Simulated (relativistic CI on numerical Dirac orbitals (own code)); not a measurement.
**Electric-dipole transitions in Mt⁹⁰⁺**

Method of calculation: Dirac-Coulomb-Breit CI, separate exchange-only KLI orbitals for each configuration, a model potential for QED, unscaled Slater integrals (own radial code, finite nucleus).

Configurations in the expansion (outside the closed core [Ne]): 3s2 3p6 3d, 3s2 3p5 3d2, 3s 3p6 3d2, 3s2 3p6 4s, 3s2 3p6 4p, 3s2 3p6 4d, 3s2 3p5 3d 4s, 3s2 3p6 4f, 3s2 3p5 3d 4p, 3s2 3p5 3d 4d, 3s2 3p5 3d 4f, 3s2 3p6 5s, 3s 3p6 3d 4s, 3s2 3p6 5p, 3s2 3p6 5d, 3s2 3p6 5f, 3s2 3p6 5g, 3s 3p6 3d 4p, 3p6 3d2 4p, 3s 3p6 4s2, 3s 3p6 3d 4d, 3p6 3d3, 3p5 3d4, 3p5 3d3 4s, 3p6 3d2 4s, 3p5 3d2 4s2. Double excitations out of closed p, d and f shells are left out; levels of such configurations are missing from the list, as are those of other unlisted configurations, and high levels can miss mixing partners. These lack a partner that the ground configuration has and come out too high: 3s2 3p5 3d 4p, 3s2 3p5 3d 4d, 3s2 3p5 3d 4f.

| λ vac (nm) | Lower | Upper | A (s⁻¹) | log gf | S velocity/length |
| --- | --- | --- | --- | --- | --- |
| 0.17954 | 3s2 3p6 3d 2D_5/2 [6] | 3s2 3p5 3d 4d 2F°_7/2 [217] | 7.53e+14 | 0.46 | 0.98 |
| 0.17957 | 3s2 3p6 3d 2D_3/2 [1] | 3s2 3p5 3d 4d 2F°_5/2 [133] | 9.06e+14 | 0.42 | 0.97 |
| 0.18668 | 3s2 3p6 3d 2D_3/2 [1] | 3s2 3p6 4f 2F°_5/2 [111] | 1.11e+15 | 0.54 | 1.00 |
| 0.18672 | 3s2 3p5 3d2 4D°_3/2 [2] | 3s2 3p5 3d 4f 4F_5/2 [164] | 8.65e+14 | 0.43 | 0.98 |
| 0.18678 | 3s2 3p5 3d2 4F°_5/2 [4] | 3s2 3p5 3d 4f 4G_7/2 [167] | 1.43e+15 | 0.78 | 0.98 |
| 0.18688 | 3s2 3p5 3d2 2G°_7/2 [5] | 3s2 3p5 3d 4f 2H_9/2 [166] | 1.78e+15 | 0.97 | 0.99 |
| 0.18692 | 3s2 3p5 3d2 4G°_9/2 [9] | 3s2 3p5 3d 4f 2H_11/2 [231] | 8.62e+14 | 0.73 | 0.98 |
| 0.18693 | 3s2 3p5 3d2 4D°_1/2 [3] | 3s2 3p5 3d 4f 4F_3/2 [165] | 1.46e+15 | 0.49 | 0.98 |
| 0.18708 | 3s2 3p5 3d2 2G°_7/2 [14] | 3s2 3p5 3d 4f 2H_9/2 [237] | 8.76e+14 | 0.66 | 0.98 |
| 0.18717 | 3s2 3p5 3d2 2G°_7/2 [16] | 3s2 3p5 3d 4f 4G_9/2 [241] | 8.97e+14 | 0.67 | 0.98 |
| 0.18718 | 3s2 3p5 3d2 2G°_9/2 [18] | 3s2 3p5 3d 4f 2H_11/2 [242] | 1.19e+15 | 0.87 | 0.98 |
| 0.18720 | 3s2 3p5 3d2 2H°_11/2 [12] | 3s2 3p5 3d 4f 2I_13/2 [234] | 1.23e+15 | 0.96 | 0.98 |
| 0.18767 | 3s2 3p5 3d2 2P°_3/2 [7] | 3s2 3p5 3d 4f 2D_5/2 [169] | 1.06e+15 | 0.53 | 0.99 |
| 0.19787 | 3s2 3p5 3d2 4G°_11/2 [23] | 3s2 3p5 3d 4f 4H_13/2 [264] | 1.19e+15 | 0.99 | 0.98 |
| 0.19806 | 3s2 3p5 3d2 4F°_9/2 [25] | 3s2 3p5 3d 4f 4G_11/2 [268] | 1.85e+15 | 1.12 | 0.98 |
| 0.19825 | 3s2 3p5 3d2 4G°_11/2 [23] | 3s2 3p5 3d 4f 4H_13/2 [253] | 7.60e+14 | 0.80 | 0.98 |
| 0.19830 | 3s2 3p6 3d 2D_5/2 [6] | 3s2 3p6 4f 2F°_7/2 [119] | 1.04e+15 | 0.69 | 0.99 |
| 0.19853 | 3s2 3p5 3d2 4G°_9/2 [9] | 3s2 3p5 3d 4f 2H_11/2 [172] | 9.57e+14 | 0.83 | 0.98 |
| 0.19868 | 3s2 3p5 3d2 4F°_7/2 [10] | 3s2 3p5 3d 4f 4F_9/2 [173] | 8.74e+14 | 0.71 | 0.99 |
| 0.19876 | 3s2 3p5 3d2 4D°_5/2 [8] | 3s2 3p5 3d 4f 4D_7/2 [171] | 1.01e+15 | 0.68 | 0.98 |
| 0.19877 | 3s2 3p5 3d2 2F°_7/2 [26] | 3s2 3p5 3d 4f 2G_9/2 [262] | 1.19e+15 | 0.85 | 0.99 |
| 0.19880 | 3s2 3p5 3d2 2D°_5/2 [30] | 3s2 3p5 3d 4f 2F_7/2 [291] | 1.52e+15 | 0.86 | 0.99 |
| 0.19883 | 3s2 3p5 3d2 4P°_5/2 [13] | 3s2 3p5 3d 4f 4D_7/2 [175] | 7.82e+14 | 0.57 | 0.98 |
| 0.19886 | 3s2 3p5 3d2 2H°_11/2 [12] | 3s2 3p5 3d 4f 2I_13/2 [174] | 9.88e+14 | 0.91 | 0.98 |
| 0.19910 | 3s2 3p5 3d2 2G°_7/2 [16] | 3s2 3p5 3d 4f 2H_9/2 [180] | 8.62e+14 | 0.71 | 0.98 |
| 0.19916 | 3s2 3p5 3d2 2G°_9/2 [18] | 3s2 3p5 3d 4f 2H_11/2 [183] | 9.22e+14 | 0.82 | 0.98 |
| 0.41327 | 3s2 3p6 3d 2D_3/2 [1] | 3s2 3p5 3d2 2D°_3/2 [34] | 1.91e+14 | 0.29 | 0.93 |
| 0.41544 | 3s2 3p6 3d 2D_5/2 [6] | 3s2 3p5 3d2 2F°_7/2 [44] | 1.17e+14 | 0.39 | 0.93 |
| 0.42498 | 3s2 3p5 3d2 2H°_11/2 [12] | 3s 3p6 3d2 2G_9/2 [49] | 1.28e+14 | 0.54 | 0.97 |
| 0.42581 | 3s2 3p5 3d2 2G°_7/2 [5] | 3s 3p6 3d2 4F_5/2 [36] | 1.41e+14 | 0.36 | 0.97 |

Terms are leading LS components. Brackets give the number of a level in order of energy, since labels repeat. The list gives strong lines, with weight on those to low levels, among the lowest 400 of 960 levels, so that lines to higher ones, which can be the strongest, are missing. Levels whose partners in the same complex of configurations lie outside the list can be far off, and so can their lines. Rates are taken at the computed energies, electric ones in the length gauge. A velocity-to-length ratio far from 1 marks an uncertain rate.

At this charge energies of transitions that change n are usually good to better than 1 %, and those within a shell (Δn = 0) to a few per cent.

LS names give the leading component of a level, which can be under half, so a name can repeat, a term be missing and a line seem to break the LS rules.

Timing: the calculation behind this needed 2 s of wall time on one thread of Intel Xeon Platinum 8488C (Sapphire Rapids). The host was shared with other jobs.
